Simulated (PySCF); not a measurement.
Identify the unknown among the candidates.

All candidates are C4H9NSi.

| technique | computed result |
| --- | --- |
| 1H NMR | chemical shifts (computed TMS as zero) by class: 5.31 (1 H), 2.36 (3 H), 2.30 (1 H), 2.15 (1 H), 0.43 (3 H) ppm [GIAO PBE0/pcSseg-1] |
| Rotational structure | rotational constants A, B, C: 7.118, 1.781, 1.678 GHz [GFN2-xTB] |
| Polarisability | 77.7 au [wB97X-D/def2-SVPD] |
| Dipole | 2.19 D [wB97X-D/def2-SVPD] |
| UV, strongest line | among the 8 lowest singlet transitions: S8 at 7.89 eV (157 nm, f = 0.086) [TDDFT wB97X-D/def2-SVPD] |
| 13C NMR | chemical shifts (computed TMS as zero) by class: 207.2 (1 C), 31.6 (1 C), 30.5 (1 C), -1.0 (1 C) ppm [GIAO PBE0/pcSseg-1] |

The electronic properties come from PySCF, for the isolated species, density fitting. Levels stand in brackets. Isolated species at its GFN2-xTB geometry, gas phase. NMR values are class means; diastereotopic atoms form classes of their own.

Task: Which candidate is it?
A. `CC1=N[Si@@H](C)C1`
B. `C#C[SiH2]N(C)C`
C. `[H]/N=C\C[C@@H]1C[SiH2]1`
D. `C=C([SiH3])/C=N\C`
E. `C#C[Si](C)(C)N`

Result: A. It is `CC1=N[Si@@H](C)C1`. Numbering: `[CH3:1][C:2]1=[N:3][Si@@H:4]([CH3:5])[CH2:6]1`. Its formula, C4H9NSi, gives 2 degrees of unsaturation: 1 ring and 1 π bond in the structure found. 4 carbons fall into 4 classes; from least to most shielded: C=N carbon [C2] (207.2 ppm), ring sp3 carbon bound to silicon [C6] (31.6 ppm), methyl carbon [C1] (30.5 ppm), Si-methyl carbon [C5] (-1.0 ppm). Hydrogen classes from least to most shielded: 1 H on an SiH silicon, Si4 (5.31 ppm), 3 H on a methyl carbon, C1 (2.36 ppm), 1 H on an sp3 carbon bound to silicon, C6 (2.30 ppm), 1 H on an sp3 carbon bound to silicon, C6 (2.15 ppm), 3 H on an Si-methyl carbon, C5 (0.43 ppm). The optimised geometry has point group C1 and is an asymmetric top.

The others, at the same levels:
- `C#C[SiH2]N(C)C` fails: it has 3 carbon classes against 4; its computed 13C shifts are 102.9 (1 C), 88.2 (1 C), 40.7 (2 C) ppm, 1H shifts are 4.95 (2 H), 2.69 (6 H), 1.93 (1 H) ppm and rotational constant A is 5.512 GHz (against 7.118 GHz).
- `[H]/N=C\C[C@@H]1C[SiH2]1` fails: its computed 13C shifts are 178.6 (1 C), 50.7 (1 C), 8.0 (1 C), 1.0 (1 C) ppm, 1H shifts are 10.64 (1 H), 7.89 (1 H), 2.73 (1 H), 2.54 (1 H), 2.50 (1 H), 1.59 (1 H), 0.91 (1 H), 0.89 (1 H), 0.24 (1 H) ppm and smallest rotational constant is 1.282 GHz (against 1.678 GHz).
- `C=C([SiH3])/C=N\C` fails: its computed 13C shifts are 167.9 (1 C), 148.4 (1 C), 139.7 (1 C), 42.5 (1 C) ppm, 1H shifts are 8.33 (1 H), 6.20 (1 H), 5.86 (1 H), 4.18 (3 H), 3.69 (3 H) ppm and rotational constant A is 4.913 GHz (against 7.118 GHz).
- `C#C[Si](C)(C)N` fails: it has 3 carbon classes against 4; its computed 13C shifts are 99.2 (1 C), 94.8 (1 C), 0.8 (2 C) ppm, 1H shifts are 1.82 (1 H), 0.46 (2 H), 0.18 (6 H) ppm and rotational constant A is 3.233 GHz (against 7.118 GHz).

Each candidate is one conformer, not necessarily the lowest. Dipoles, sizes and rotational constants follow the conformer. The torsions of the flexible species, by atom-mapped SMILES:
- `[CH:1]#[C:2][SiH2:3][N:4]([CH3:5])[CH3:6]`: C2–Si3–N4–C5 -42°
- `[H]/[N:1]=[CH:2]\[CH2:3][C@@H:4]1[CH2:5][SiH2:6]1`: N1–C2–C3–C4 126°, C2–C3–C4–C5 160°
- `[CH2:1]=[C:2]([SiH3:3])/[CH:4]=[N:5]\[CH3:6]`: C1–C2–C4–N5 65°
- `[CH:1]#[C:2][Si:3]([CH3:4])([CH3:5])[NH2:6]`: H–N6–Si3–C2 -69°, H–N6–Si3–C2 69°

Run times: 10 timed runs behind this (inputs of 15 atoms) took 18 to 72 s of wall time each (median 36 s), on one thread of various Arm Neoverse and Intel Xeon processors. For example: PBE0/pcSseg-1 NMR shielding (5 runs), 18 to 71 s each; TDDFT wB97X-D/def2-SVPD, 41 s; TDDFT PBE0/def2-SVPD (2 runs), 32 to 68 s each. This isn't a like-for-like benchmark. The hosts were shared with other jobs, which can slow a run.
